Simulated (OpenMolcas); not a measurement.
Ni2+ (d8) in a complex was computed by CASSCF with the d shell active (OpenMolcas, ANO-RCC-VTZP on the metal). Its lowest spin-free states, and all those of the highest spin:

```tsv
2S+1	Degeneracy	E (cm-1)
3	3	0.0
3	3	4891
3	1	10583
1	2	15678
1	3	16252
3	3	21411
1	3	25332
1	3	27366
1	1	27551
1	2	30872
1	1	60974
```

Question: Is the site octahedral, tetrahedral or cube-like, axial, or of lower symmetry?

Answer: The states with 2S+1 = 3 have orbital degeneracies 3, 3, 1, 3. Threefold states need a cubic site. For d8 at this spin an octahedron puts the single A2 below the threefold T2 and a tetrahedron or cube puts the threefold T1 below the threefold T2, so the site is a tetrahedron or a cube, which this pattern cannot tell apart. The run had Ni2+ with 4 ligands (cyanide (C-bound)) in tetrahedral coordination (Td) at 1.87 Å. A charge of +0.5 e stands 3.2 Å behind each ligand. Ligand basis ANO-RCC-VDZP.

An orbital triplet at a regular site is open to Jahn-Teller coupling, which can distort the site and quench the lowest spin-orbit gaps and is left out. Without dynamic correlation the repulsion within the d shell is too large (B by tens of per cent), so at a given field states of lower spin stand too high. Ligand-to-metal charge-transfer states are missing. With cyanide B can be far above the real value. With no ligand orbital active B as a rule stays too high, so bands that hang on it stand too high and its fall with covalency is understated. No π* orbital is active, which lowers the field, and the bond length is a model value, so 10Dq can be off either way by tens of per cent, and charge-transfer states below the high d-d states are missing. No measured value stands beside these numbers; the geometry is a model, was not optimised and need not be the one that this ion takes.

Cost: the OpenMolcas run behind this (9 atoms in its input) took 56 s (wall time) on one thread of Arm Neoverse V2. The command was `OMP_NUM_THREADS=1 MOLCAS_MEM=2457 MOLCAS_PROJECT=a pymolcas a.inp > a.log`. The host was shared with other jobs, which can slow a run.
